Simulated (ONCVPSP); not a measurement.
## Transferability test, ONCV potential for Sc (Z = 21)

scandium, optimised norm-conserving Vanderbilt (ONCV), made with ONCVPSP 4.0.1 (PBE, scalar-relativistic). Core [Ne], reference 3s2 3p6 3d1 4s1 4p1. Waves: 3s+4s: rc 1.45 bohr, ncon 4, nbas 8, qcut 7.1 1/bohr, 3 projectors, debl 0.4 Ha; 3p+4p: rc 1.95 bohr, ncon 4, nbas 8, qcut 8.2 1/bohr, 2 projectors; 3d: rc 2.15 bohr, ncon 3, nbas 7, qcut 7.1 1/bohr, 2 projectors, debl 1.3 Ha. Local part: polynomial inside 1.25 bohr (lpopt 5, dvloc0 4 Ha). Core correction: Teter function, fcfact 5.25, rcfact 1.05.

Energies are relative to the spin-unpolarised reference configuration 3s2 3p6 3d1 4s1 4p1; without spin polarisation the order of configurations can differ from experiment. Not all tests gave a result: 1 of 4 tests not solved or not reliable.

```csv
valence configuration,charge,ΔE all-electron (eV),error AE − PS (meV)
3s2 3p6 3d1 4s2 4p0,0,-2.779,+0.1
3s2 3p6 3d1 4s1 4p0,+1,4.118,-0.2
3s2 3p6 3d1 4s0 4p0,+2,16.885,-1.5
```

Levels in the configuration 3s2 3p6 3d1 4s0 4p0:

```csv
level,all-electron (eV),pseudo (eV)
3s,-70.402,-70.444
3p,-48.951,-48.981
3d,-17.912,-17.927
```

Run time: the ONCVPSP run behind this took 7.3 s on one thread (processor not recorded).
